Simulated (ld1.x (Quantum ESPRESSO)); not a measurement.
**How hard is this technetium PAW potential?**

```json
{
 "Element": "technetium (Tc)",
 "Generator": "ld1.x (Quantum ESPRESSO) 7.5",
 "Type": "PAW",
 "Functional": "PBEsol",
 "Relativity": "scalar-relativistic",
 "Frozen core": "[Ar] 3d10",
 "Valence charge": "15",
 "Reference configuration": "4s2 4p6 4d5 5s2 5p0",
 "Partial waves": "4s (bound): rcut 1.65, rcutus 2.10 bohr; 5s (bound): rcut 1.65, rcutus 2.10 bohr; 4p (bound): rcut 1.65, rcutus 2.05 bohr; 5p (bound, empty): rcut 1.65, rcutus 2.05 bohr; 4d (bound): rcut 1.35, rcutus 1.75 bohr; 4d channel at 1.45 Ry: rcut 1.35, rcutus 1.75 bohr",
 "Local potential": "all-electron potential smoothed inside 1.65 bohr (lloc = -2)",
 "Core correction": "Bessel-smoothed model core, default radius (core density twice the valence density)",
 "Augmentation charge": "BESSEL, radius 1.30 bohr"
}
```

The pseudo-atom Hamiltonian at the reference potential is diagonalised in spherical Bessel functions j_l(qr) that vanish at 20 bohr, with q² up to the cutoff. All-electron valence levels (Ry): 4s -5.3886, 5s -0.3735, 4p -3.3295, 5p -0.1013, 4d -0.4903.

How do the lowest levels (Ry) of each channel move with the cutoff, and are there ghosts?

| cutoff (Ry) | s #1 | s #2 | s #3 | p #1 | p #2 | d #1 | f #1 | Σ f·Δε (mRy) |
| --- | --- | --- | --- | --- | --- | --- | --- | --- |
| 8 | -5.3580 | -0.2776 | 0.0160 | -3.1490 | -0.0554 | -0.0453 | 0.1090 | 3561.1 |
| 15 | -5.3880 | -0.3391 | 0.0096 | -3.3218 | -0.0721 | -0.3047 | 0.1090 | 1043.9 |
| 25 | -5.3885 | -0.3729 | 0.0062 | -3.3290 | -0.0934 | -0.4727 | 0.1090 | 92.7 |
| 35 | -5.3886 | -0.3732 | 0.0062 | -3.3294 | -0.1008 | -0.4897 | 0.1090 | 4.0 |
| 50 | -5.3886 | -0.3734 | 0.0062 | -3.3295 | -0.1012 | -0.4901 | 0.1090 | 1.3 |
| 70 | -5.3886 | -0.3735 | 0.0062 | -3.3295 | -0.1012 | -0.4903 | 0.1090 | 0.3 |
| 400 | -5.3886 | -0.3735 | 0.0061 | -3.3295 | -0.1013 | -0.4903 | 0.1090 | 0.0 |

Result: no extra level below or beside the all-electron valence levels (s, p, d, f tested); 10 mRy is reached at 35 Ry and 1 mRy at 55 Ry.

Cost: the run behind this took 2.6 s of wall time on one thread (processor not recorded).
